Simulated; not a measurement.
Species: Np+. Configuration: [Rn] 5f4 6d1 7s1.

Calculated with a radial shooting solver on a logarithmic mesh with Libxc functionals: scalar-relativistic Kohn-Sham, PBE, spin-polarised, spherical densities, point nucleus; open shells are filled with parallel spins first (spin-orbit coupling, left out, can overturn this in heavy ions).

Energy parts (hartree):
| part | energy |
|---|---|
| total | -28767.1957 |
| kinetic | 34041.2273 |
| electron-nucleus | -72990.2564 |
| Hartree | 10662.9809 |
| exchange-correlation | -481.1475 |

Orbitals (lengths in bohr, moments of r in powers of bohr; r(max) is where P^2 peaks; r(90%) holds 90 % of the orbital's charge):
orbital,occ.,eigenvalue (hartree),r(90%),<r>,r(max),<r^2>
1s up,1,-4381.845,0.0249,0.01341,0.007952,0.0002532
1s down,1,-4381.845,0.0249,0.01341,0.007952,0.0002532
2s up,1,-822.8857,0.0881,0.05633,0.04745,0.003780
2s down,1,-822.8848,0.0881,0.05633,0.04745,0.003780
2p up,3,-680.5093,0.0862,0.05269,0.04071,0.003405
2p down,3,-680.5085,0.0862,0.05269,0.04071,0.003405
3s up,1,-208.7049,0.214,0.1454,0.1344,0.02422
3s down,1,-208.6909,0.214,0.1454,0.1344,0.02422
3p up,3,-169.3141,0.224,0.1500,0.1376,0.02611
3p down,3,-169.2995,0.224,0.1500,0.1375,0.02611
3d up,5,-135.8543,0.211,0.1365,0.1125,0.02177
3d down,5,-135.8427,0.211,0.1365,0.1125,0.02176
4s up,1,-53.73045,0.450,0.3145,0.2992,0.1116
4s down,1,-53.72082,0.450,0.3145,0.2992,0.1116
4p up,3,-40.87661,0.490,0.3394,0.3205,0.1308
4p down,3,-40.86857,0.490,0.3394,0.3205,0.1307
4d up,5,-28.18314,0.520,0.3520,0.3234,0.1425
4d down,5,-28.17429,0.520,0.3520,0.3235,0.1425
4f up,7,-14.80252,0.538,0.3474,0.2804,0.1411
4f down,7,-14.78863,0.537,0.3473,0.2805,0.1410
5s up,1,-12.21666,0.921,0.6531,0.6206,0.4765
5s down,1,-12.16942,0.919,0.6520,0.6200,0.4749
5p up,3,-8.23202,1.05,0.7363,0.6906,0.6081
5p down,3,-8.16896,1.04,0.7346,0.6895,0.6053
5d up,5,-4.09826,1.25,0.8627,0.7796,0.8448
5d down,5,-4.01840,1.25,0.8602,0.7776,0.8402
5f up,4,-0.41461,2.26,1.391,1.020,2.395
5f down,0,-0.32406,2.30,1.408,1.016,2.475
6s up,1,-2.09508,2.04,1.434,1.316,2.298
6s down,1,-2.00317,2.04,1.439,1.318,2.312
6p up,3,-1.13690,2.56,1.774,1.575,3.541
6p down,3,-1.05491,2.57,1.783,1.580,3.578
6d up,1,-0.31307,4.38,2.868,2.293,9.551
6d down,0,-0.24536,4.46,2.918,2.312,9.912
7s up,1,-0.36674,5.23,3.638,3.233,14.80
7s down,0,-0.30381,5.27,3.673,3.277,15.10
7p up,0,-0.20947,7.06,4.885,4.284,26.75

The highest occupied level is 6d up at -8.519 eV. The configuration is held as typed, so some empty levels lie below it. Spin moment in Bohr magnetons: 6.

Run time: the calculation behind this took 0.56 s (wall time) on one thread (processor not recorded).
